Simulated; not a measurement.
Question: All-electron atom: Po V in [Hg]. Calculated with a radial shooting solver on a logarithmic mesh with Libxc functionals: scalar-relativistic Kohn-Sham, SCAN, spin-polarised, spherical densities, finite nucleus; meta-GGA in the generalised Kohn-Sham scheme; Fermi nuclear charge, rms radius 5.5628 fm. Some entries of the table are withheld. Estimate them.

orbital,occ.,eigenvalue (eV),<r> (bohr)
1s,2,-93360.80,0.01554
2s,2,(1),0.06536
2p,6,-14435.35,0.05967
3s,2,-4150.613,0.1686
3p,6,(2),0.1710
3d,10,(3),0.1552
4s,2,-1003.928,0.3699
4p,6,-770.3906,(4)
4d,10,-505.5154,0.4141
4f,14,-215.9134,0.4290
5s,2,-215.7048,0.8111
5p,6,-149.3457,0.9194
5d,10,-74.2251,1.154
6s,2,-54.1804,1.885

Answer: 
(1) 2s eigenvalue (eV): -16915.62
(2) 3p eigenvalue (eV): -3440.817
(3) 3d eigenvalue (eV): -2736.263
(4) 4p <r> (bohr): 0.3949

The calculation behind this took 0.2 s of wall time on one thread (processor not recorded).
